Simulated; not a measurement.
The numbers below are computed, except where a source is named.
Polarisability of the curium ion Cm6+, [Rn] 5f4, at imaginary frequency. Code: a radial shooting solver on a logarithmic mesh with Libxc functionals. Model: scalar-relativistic Kohn-Sham, LDA (Slater exchange, Perdew-Wang correlation), spin-polarised, spherical densities, finite nucleus; open shells are filled with parallel spins first (spin-orbit coupling, left out, can overturn this in heavy ions); Fermi nuclear charge, rms radius 5.8153 fm. Response by self-consistent Sternheimer equations with the Hartree and adiabatic LDA kernel, the relativistic mass of each level held fixed and spin-orbit coupling left out.

w (hartree)  alpha1(iw) (bohr^3)
0.00266                    4.371
0.0143                     4.371
0.0360                     4.369
0.0697                     4.363
0.118                      4.347
0.186                      4.311
0.280                      4.237
0.413                      4.093
0.605                      3.827
0.892                      3.374
1.35                       2.690
2.12                       1.843
3.59                       1.029
6.94                      0.4228
17.5                      0.1006

Static values: alpha1 = 4.371 bohr^3 (0.6478 angstrom^3; uncoupled 7.884). C6 = 26.13, triple-dipole C9 = 80.99 atomic units. One-pole (London) frequency 4 C6 / (3 alpha1^2) = 1.824 hartree, against 3.018 for minus the highest occupied eigenvalue.

Cost: the run behind this took 1.6 s of wall time on one thread (processor not recorded).
